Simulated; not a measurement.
Charge is removed step by step from the 6p down level of Rf2+, starting from [Hg] 5f14 6p(up 3, down 3) 7s2. Method: scalar-relativistic Kohn-Sham, r2SCAN, spin-polarised, spherical densities, finite nucleus; meta-GGA in the generalised Kohn-Sham scheme; Fermi nuclear charge, rms radius 5.95 fm (estimated from 0.836 A^(1/3) + 0.57 fm); computed with a radial shooting solver on a logarithmic mesh with Libxc functionals.

| removed (e) | E - E(0) (eV) | eigenvalue (eV) | E minus straight line (eV) |
|---|---|---|---|
| 0 | 0.000 | -52.941 | 0.000 |
| 0.125 | 6.706 | -54.507 | -0.693 |
| 0.25 | 13.608 | -56.081 | -1.190 |
| 0.375 | 20.707 | -57.663 | -1.490 |
| 0.5 | 28.004 | -59.253 | -1.592 |
| 0.625 | 35.501 | -60.850 | -1.495 |
| 0.75 | 43.197 | -62.455 | -1.198 |
| 0.875 | 51.094 | -64.067 | -0.700 |
| 1 | 59.193 | -65.687 | 0.000 |

Removing the whole electron costs 59.193 eV by Delta-SCF, against 52.941 eV from minus the eigenvalue at the starting occupation. Slater's transition state (half an electron removed) gives 59.253 eV. Integrating minus the eigenvalue over the occupation (Janak's theorem) gives 59.273 eV. In this scalar-relativistic scheme the density is built from large components alone, so the theorem holds only approximately. The mean slope of the eigenvalue, de/dn, is 12.7 eV per electron.

Cost: 9 timed runs behind this took 0.34 to 0.47 s of wall time each (median 0.37 s), on one thread (processor not recorded).
